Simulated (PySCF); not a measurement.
C2H9AlO, neutral, multiplicity 1. Atoms are numbered in the order given.

```xyz
13

Al    -1.5450     0.0266     0.0000
H     -1.8757    -0.7118     1.3843
H     -1.8757    -0.7118    -1.3843
H     -1.6096     1.6335     0.0000
C      1.1595     0.0486    -1.1929
O      0.4415    -0.2261     0.0000
C      1.1595     0.0486     1.1929
H      1.4009     1.1222    -1.2603
H      0.5141    -0.2408    -2.0311
H      2.0853    -0.5470    -1.2113
H      2.0853    -0.5470     1.2113
H      1.4009     1.1222     1.2603
H      0.5141    -0.2408     2.0311
```
Charge 0, spin multiplicity 1.

Geometry: PBE0-D3(BJ)/def2-SVP.

Computed with PBE/def2-TZVP (PySCF).

Atomic charges (e):

```csv
atom,Löwdin,IAO
Al1,(withheld),0.42
H2,(withheld),-0.22
H3,(withheld),-0.22
H4,(withheld),-0.22
C5,-0.31,-0.23
O6,(withheld),-0.29
C7,-0.31,-0.23
H8,0.12,0.15
H9,0.14,0.18
H10,0.12,0.15
H11,0.12,0.15
H12,0.12,0.15
H13,0.14,0.18
```

Question: Some entries are withheld; supply them. (An estimate is asked for; the answer gives what the named calculation found.)

Answer: 
- Al1, Löwdin: -0.05
- H2, Löwdin: -0.12
- H3, Löwdin: -0.12
- H4, Löwdin: -0.12
- O6, Löwdin: 0.30
